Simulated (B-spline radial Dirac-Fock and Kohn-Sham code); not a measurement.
Relativistic shifts of the levels of U⁴⁺

System: U⁴⁺, 1s2 2s2 2p6 3s2 3p6 3d10 4s2 4p6 4d10 4f14 5s2 5p6 5d10 5f2 6s2 6p6.

Both columns are ΔSCF binding energies of the configuration average from a radial atomic solver: non-relativistic Hartree-Fock with a point nucleus, and Dirac-Fock with a finite nucleus and the Coulomb interaction alone, averaged over the two j levels with weights 2j+1.

| shell | Hartree-Fock (eV) | Dirac-Fock (eV) | shift (eV) | shift (%) |
| --- | --- | --- | --- | --- |
| 1s | 101092.9 | 116375.2 | +15282.26 | +15.12 |
| 2s | 17700.0 | 21913.5 | +4213.46 | +23.80 |
| 2p | 17099.3 | 18547.6 | +1448.30 | +8.47 |
| 3s | 4545.5 | 5626.9 | +1081.31 | +23.79 |
| 3p | 4252.6 | 4665.4 | +412.83 | +9.71 |
| 3d | 3711.0 | 3678.7 | -32.34 | -0.87 |
| 4s | 1210.9 | 1501.9 | +291.00 | +24.03 |
| 4p | 1074.8 | 1179.2 | +104.45 | +9.72 |
| 4d | 822.6 | 808.2 | -14.31 | -1.74 |
| 4f | 472.0 | 432.2 | -39.77 | -8.43 |
| 5s | 308.1 | 375.9 | +67.84 | +22.02 |
| 5p | 253.0 | 272.4 | +19.40 | +7.67 |
| 5d | 155.3 | 147.6 | -7.70 | -4.96 |
| 5f | 52.49 | 44.48 | -8.01 | -15.27 |
| 6s | 79.94 | 93.39 | +13.45 | +16.83 |
| 6p | 61.30 | 64.05 | +2.75 | +4.48 |

Relativity binds 1s, 2s, 2p, 3s, 3p, 4s, 4p, 5s, 5p, 6s, 6p more strongly, among those listed most of all 4s in relative terms, and 3d, 4d, 4f, 5d, 5f more weakly, because the contracted s and p shells screen the nucleus better.

Values without a named source are computed, but for edge energies of neutral atoms, which are taken from tables.
